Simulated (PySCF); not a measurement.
**Which orbitals make which state**

Compound: C₅H₄O₃.
SMILES: `O=C(O)C1=CC=CO1`

The calculation used TDDFT CAM-B3LYP/def2-SVPD, vertical, gas phase, core orbitals frozen in the response in PySCF 2.14.0, density-fitted response routines. Geometry: PBE0-D3(BJ)/def2-SVP, one conformer, isolated molecule. Torsions of this conformer, `[O:1]=[C:2]([OH:3])[c:4]1[cH:5][cH:6][cH:7][o:8]1`: O1–C2–C4–C5 1°, H–O3–C2–O1 0°.

Orbital energies (eV): HOMO-3 -11.08, HOMO-2 -10.00, HOMO-1 -9.99, HOMO -8.53, LUMO -0.39, LUMO+1 1.07, LUMO+2 1.57.

Task: Among the lowest singlets, which states do these configurations lead, and at what energies: HOMO→LUMO, HOMO-2→LUMO, HOMO→LUMO+1, HOMO-1→LUMO?

Result: 

```json
{"state": "S1", "leading configuration": "HOMO→LUMO", "weight": "0.88", "Δε (eV)": "8.14", "E (eV)": "5.36", "E − Δε (eV)": "-2.78", "f": "0.329", "other configurations": "–"}
{"state": "S2", "leading configuration": "HOMO-1→LUMO", "weight": "0.76", "Δε (eV)": "9.60", "E (eV)": "5.38", "E − Δε (eV)": "-4.22", "f": "0.034", "other configurations": "H→L (9%)"}
{"state": "S3", "leading configuration": "HOMO-2→LUMO", "weight": "0.75", "Δε (eV)": "9.61", "E (eV)": "6.44", "E − Δε (eV)": "-3.17", "f": "0.020", "other configurations": "H→L+3 (15%)"}
{"state": "S4", "leading configuration": "HOMO→LUMO+1", "weight": "0.66", "Δε (eV)": "9.60", "E (eV)": "6.91", "E − Δε (eV)": "-2.69", "f": "0.0034", "other configurations": "H→L+2 (28%)"}
```

E − Δε runs from -4.22 to -2.69 eV.  Δε is the difference of the two orbital energies.

H and L stand for HOMO and LUMO. The other states: S5 7.40 eV, f 0.063, H→L+3 (60%), H-3→L (21%), H-2→L (11%); S6 7.54 eV, f 0.014, H→L+2 (59%), H→L+1 (19%); S7 7.57 eV, f 0.130, H-3→L (50%), H→L+3 (20%), H-1→L+1 (18%); S8 7.89 eV, f 0.0079, H→L+4 (81%); S9 8.07 eV, f 0.142, H-1→L+1 (60%), H-3→L (24%); S10 8.14 eV, f 0.0064, H→L+5 (67%).

Task: Pair triplets and singlets of the same leading configuration (75% or more in both) and give the splittings.

Result: 

```json
{"configuration": "HOMO→LUMO", "triplet": "T1", "E(T) (eV)": "3.46", "singlet": "S1", "E(S) (eV)": "5.36", "E(S) − E(T) (eV)": "+1.90"}
{"configuration": "HOMO-1→LUMO", "triplet": "T2", "E(T) (eV)": "4.97", "singlet": "S2", "E(S) (eV)": "5.38", "E(S) − E(T) (eV)": "+0.41"}
```

The 4 triplets are Tamm–Dancoff values, the singlets full response.

Summed over the main configurations (up to three a state, each over 8%) of all 10 singlets, the electron leaves HOMO with weight 5.13, HOMO-1 with weight 1.54, HOMO-3 with weight 0.94 and HOMO-2 with weight 0.86.

The vertical ionisation energy (ΔSCF) is 9.33 eV, 1.20 eV above S10.

The TDDFT CAM-B3LYP/def2-SVPD run behind this (12 atoms in its input) took 69 s on one thread (processor not recorded).
